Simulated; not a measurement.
Starting geometry of a relaxation: Al2H4O2, drawn as [OH][Al]([OH])[AlH2]; pre-relaxed with B3LYP (VWN5)/def2-TZVP. The geometry shown is the pre-relaxed one.

```xyz
8

Al     2.0192    -0.2977    -0.2134
O     -1.4383    -1.0954     0.8860
O     -1.2154     1.4862    -0.6062
Al    -0.5193     0.0765     0.0549
H      2.9367     0.7491    -0.9757
H      2.7358    -1.5844     0.3780
H     -2.3815    -1.0816     1.0558
H     -2.1373     1.7471    -0.5793
```
Charge 0, spin multiplicity 1.

Calculation: frozen-core MP2/def2-TZVP, restricted as run.

After 6 energy evaluations the energy has fallen by 0.001 eV and the intended bonds are there. The end point (C2v): first-order saddle, 69i cm⁻¹. The lowest imaginary mode moves mainly H6, H5. The symmetry of the start probably held the run here.
Pushed off the saddle, the structure relaxes by a further 0.032 eV and now the bonds are those of the previous point (now against before: another conformation, H–Al–Al–O torsions 90° against 0/180°). The end point (C2v): minimum.

Final geometry:
```xyz
8

Al     2.0161    -0.2972    -0.2126
O     -1.5172    -1.2798     0.3531
O     -1.1275     1.6695    -0.0741
Al    -0.5212     0.0767     0.0550
H      2.6682    -0.5832    -1.6275
H      2.9973    -0.2516     1.0299
H     -2.4700    -1.2723     0.4711
H     -2.0460     1.9378     0.0053
```

Another start of this set ends 1.82 eV lower at this level ([OH][AlH][O][AlH2]; Cs). Bonds are judged by distance (1.2 times the sum of covalent radii, 1.32 for bridging hydrogen, 1.5 where pieces are held stiffly; atoms across a flat four-ring of two O, N, S or halogen bridges, and doubly bridged s-block atoms, are not joined).
